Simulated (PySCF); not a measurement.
Field gradients at the hydrogen positions

C4H14OSi2.
Structure used (GFN2-xTB), in Å, numbered top down from 1:
```xyz
21
C4H14OSi2 angstrom
C      2.4588    0.5426   -1.7201
C      2.0780    0.6830   -0.2554
O      0.7481    0.2556   -0.0899
C      0.2494    0.3781    1.2293
Si    -1.5832   -0.1381    1.0170
C     -1.6924   -2.0229    1.2818
Si    -2.0313    0.5246   -1.1550
H      3.4782    0.8855   -1.8744
H      1.7830    1.1330   -2.3332
H      2.3808   -0.4976   -2.0243
H      2.1736    1.7332    0.0675
H      2.7468    0.0766    0.3776
H      0.3625    1.4131    1.5792
H      0.8275   -0.2556    1.9140
H     -2.3424    0.4834    2.1240
H     -1.4039   -2.3096    2.2903
H     -1.0390   -2.5490    0.5905
H     -2.7036   -2.3831    1.1158
H     -1.5865    1.8931   -1.4361
H     -1.4348   -0.3444   -2.1718
H     -3.4783    0.5153   -1.4237
```

Level: PBE0/pcSseg-1 (PySCF, non-relativistic); Q(2H) = 0.00286 b; rigid geometry, the same for H and D, with no vibrational averaging.

Question: Rank these positions by the coupling χzz of a deuteron there, largest first.
A. H15 (Si–H hydrogen)
B. H20 (Si–H hydrogen)
C. H16 (methyl hydrogen)
D. H11 (methylene hydrogen)
E. H13 (methylene hydrogen)
F. H21 (Si–H hydrogen)

Answer: C (217 kHz), E (196 kHz), D (187 kHz), B (112 kHz), F (107 kHz), A (103 kHz).

Question: What are Vzz, η and χzz (234.96 MHz × Q × Vzz) at all hydrogens?

Answer: 
| atom | bonded to | bond length (Å) | Vzz (au) | η | χzz (kHz) |
| --- | --- | --- | --- | --- | --- |
| H8 | C1 | 1.087 | 0.3173 | 0.03 | 213 |
| H9 | C1 | 1.087 | 0.3151 | 0.02 | 212 |
| H10 | C1 | 1.087 | 0.3159 | 0.02 | 212 |
| H11 | C2 | 1.103 | 0.2777 | 0.07 | 187 |
| H12 | C2 | 1.103 | 0.2787 | 0.07 | 187 |
| H13 | C4 | 1.098 | 0.2924 | 0.09 | 196 |
| H14 | C4 | 1.098 | 0.2951 | 0.09 | 198 |
| H15 | Si5 | 1.479 | 0.1533 | 0.01 | 103 |
| H16 | C6 | 1.087 | 0.3236 | 0.01 | 217 |
| H17 | C6 | 1.087 | 0.3224 | 0.02 | 217 |
| H18 | C6 | 1.086 | 0.3251 | 0.01 | 218 |
| H19 | Si7 | 1.466 | 0.1649 | 0.02 | 111 |
| H20 | Si7 | 1.465 | 0.1659 | 0.03 | 112 |
| H21 | Si7 | 1.472 | 0.1595 | 0.00 | 107 |

Question: Average by the element that carries the hydrogen.

Answer: on C: 206 kHz over 10 positions, mean bond length 1.092 Å; on Si: 108 kHz over 4 positions, mean bond length 1.470 Å.

Question: Give the 2H NMR doublet splittings at H10 for a magnetic field along the z, y and x axes of the gradient: 3χ/2, 3χ(1 + η)/4, 3χ(1 − η)/4.

Answer: With |χ| = 212.3 kHz and η = 0.023: 318, 163 and 156 kHz, to first order and without motion.

Isolated species at its GFN2-xTB geometry (one conformer only). GFN2-xTB bond lengths can be off by several hundredths of an ångström, more for odd bonds, and the gradients follow them. The basis is small and wasn't made for field gradients, so the couplings can be 20 % off.

Timing: the PBE0/pcSseg-1 NMR shielding run behind this (21 atoms in its input) took 66 s (wall time) on one thread of Arm Neoverse N1, with a peak memory of 0.85 GiB. The host was shared with other jobs, which can slow a run.
